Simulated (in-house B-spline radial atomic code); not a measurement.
Radial electron density of Am⁷⁸⁺, [Ne] 3s2 3p5. Level of theory: Dirac-Hartree-Fock, average of configuration, Fermi nucleus of rms radius 5.9048 fm; calculated with a B-spline radial code for spherical atoms.

Columns: r (bohr), 4πr²n(r) (electrons per bohr), bar.

```
0.000248     3.88 #
0.000293    4.981 #
0.000345     6.33 ##
0.000407    8.029 ##
 0.00048    10.14 ###
0.000566    12.74 ###
0.000667    15.93 ####
0.000787    19.85 #####
0.000928     24.6 #######
 0.00109    30.17 ########
 0.00129    37.12 ##########
 0.00152    45.09 ############
 0.00179    54.29 ##############
 0.00211    64.82 #################
 0.00249    76.63 ####################
 0.00294    89.44 ########################
 0.00347    102.8 ###########################
 0.00409    115.9 ###############################
 0.00482      128 ##################################
 0.00568    138.2 #####################################
  0.0067    145.3 #######################################
  0.0079    148.5 #######################################
 0.00932    147.4 #######################################
   0.011    142.5 ######################################
   0.013    135.4 ####################################
  0.0153      129 ##################################
   0.018    126.6 ##################################
  0.0212    130.5 ###################################
   0.025    141.2 #####################################
  0.0295    155.4 #########################################
  0.0348      166 ############################################
   0.041      165 ############################################
  0.0484    147.8 #######################################
  0.0571    117.8 ###############################
  0.0673    86.64 #######################
  0.0793    66.93 ##################
  0.0935    63.28 #################
    0.11    67.83 ##################
    0.13    66.82 ##################
   0.153    53.31 ##############
   0.181    31.93 ########
   0.213    14.26 ####
   0.251    4.455 #
   0.296   0.9246 
    0.35    0.116 
   0.412 0.008992 
   0.486 0.0003596
```

On this grid the curve has 3 maxima, near 0.0079, 0.0348, 0.11 bohr.

The 3p1/2 radial function P(r) = rR(r), positive near the nucleus, with its small component Q(r) (sign convention: Q ≈ (P' + κP/r)/2c):

| r (bohr) | P | Q |
| --- | --- | --- |
| 0.000211 | 0.03061 | 0.08447 |
| 0.000293 | 0.04255 | 0.1076 |
| 0.000407 | 0.05758 | 0.1362 |
| 0.000566 | 0.07711 | 0.1716 |
| 0.000787 | 0.103 | 0.2147 |
| 0.00109 | 0.1377 | 0.266 |
| 0.00152 | 0.1867 | 0.3279 |
| 0.00211 | 0.2547 | 0.3978 |
| 0.00294 | 0.3524 | 0.4751 |
| 0.00409 | 0.4908 | 0.5525 |
| 0.00568 | 0.6837 | 0.6189 |
| 0.0079 | 0.9452 | 0.6571 |
| 0.011 | 1.273 | 0.6418 |
| 0.0153 | 1.623 | 0.5458 |
| 0.0212 | 1.87 | 0.3562 |
| 0.0295 | 1.79 | 0.08631 |
| 0.041 | 1.091 | -0.1871 |
| 0.0571 | -0.3553 | -0.3478 |
| 0.0793 | -2.088 | -0.3092 |
| 0.11 | -3.072 | -0.128 |
| 0.153 | -2.558 | 0.0239 |
| 0.213 | -1.183 | 0.04759 |
| 0.296 | -0.2643 | 0.016 |
| 0.412 | -0.02189 | 0.001631 |

Time and hardware: a run of the calculation behind this took 0.73 s of wall time on one thread (processor not recorded).
